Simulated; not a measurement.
Consider the ligand exchange at a B–N bond: `COB(N)S` + `O[SiH3]` → `COB(S)O[SiH3]` + NH₃.

Program: an electronic-structure code. Geometries: PBE0-D4/def2-TZVP. ΔE: electronic, gas phase. CCSD(T)/CBS is the MP2 limit (def2-TZVPP, def2-QZVPP) plus CCSD(T) − MP2 in def2-TZVPP, frozen cores. This one scheme is used for every species. Functionals use def2-TZVPP. B3LYP here is the variant with VWN-RPA as its local correlation; programs differ in this. One conformer a species, not always the lowest.

| level | ΔE (kJ/mol) | difference from CCSD(T)/CBS |
| --- | --- | --- |
| PBE-D4 | -28.0 | 5.6 |
| PBE0-D4 | -29.3 | 4.3 |
| ωB97X-V | -31.9 | 1.7 |
| ωB97M-V | -31.4 | 2.2 |
| B2PLYP | -32.0 | 1.6 |
| PBE0 | -26.3 | 7.3 |
| B3LYP | -30.0 | 3.6 |
| HF/def2-TZVPP | -37.5 | -3.9 |
| MP2/def2-TZVPP | -32.5 | 1.1 |
| SCS-MP2/def2-TZVPP | -33.9 | -0.3 |
| CCSD/def2-TZVPP | -34.8 | -1.2 |
| CCSD(T)/def2-TZVPP | -35.0 | -1.4 |
| HF/def2-QZVPP | -38.2 | -4.6 |
| SCS-MP2/def2-QZVPP | -33.3 | 0.3 |
| MP2/CBS(def2) | -31.1 | 2.5 |
| CCSD/CBS(def2) | -33.4 | 0.2 |
| CCSD(T)/CBS | -33.6 | 0 |

Largest T1 diagnostic among the species: 0.012.

The D4 term adds −4.8 kJ/mol with B3LYP and −3.0 kJ/mol with PBE0; it sums over pairs of atoms, weighted by their polarisabilities, and B3LYP, whose exchange is more repulsive, gets the larger term.

CCSD(T)/CBS has its own doubt, a few kJ/mol and more with outer-core shells, so smaller differences from it don't rank the levels.

Wall times of runs on species here (4 to 13 atoms): PBE-D4/def2-TZVPP single point (4 runs), 1.1 to 3.7 s each on 2 to 4 threads, plus one NVIDIA H100 GPU for one of the runs; PBE0-D4/def2-TZVP relaxation (4 runs), 2.4 to 85 s each on 2 to 4 threads, plus one NVIDIA H100 GPU for one of the runs. They ran on AMD EPYC 7R13 or Arm Neoverse V1 (where recorded). Some hosts and some GPUs were shared with other jobs. The program was a development build.
